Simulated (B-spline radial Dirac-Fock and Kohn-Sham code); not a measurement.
# Fr²⁰⁺: scattering cross sections and density moments

System: the Fr²⁰⁺ ion, configuration [Kr] 4d10 4f14 5s2 5p5.

Method: Dirac-Fock densities. Computed with an atomic code on a B-spline grid.

```
Sum of ⟨r⟩                          : 20.77 bohr
Sum of ⟨r²⟩                         : 10.38 bohr²
Sum of ⟨1/r⟩                        : 696.16 per bohr
Langevin diamagnetic susceptibility : -8.22 × 10⁻⁶ cm³/mol
Lamb shielding (α²/3)Σ⟨1/r⟩         : 12360 ppm
```

Coherent scattering is the Thomson cross section weighted by f₀², without anomalous dispersion; incoherent scattering is Klein-Nishina weighted by S. The Lamb formula is the non-relativistic shielding expression. Electron correlation is left out. A dash stands where the photon energy is too low for the impulse approximation behind that column.

```tsv
hν (keV)	coherent (b)	incoherent (b)	incoherent per electron (b)
1	2964	–	–
2	2900	–	–
10	1760	7.295	0.109
17.4793	1029	12.61	0.188
20	878.3	14.02	0.209
50	254.2	23.36	0.349
100	83.54	26.16	0.390
200	24.87	24.49	0.366
```
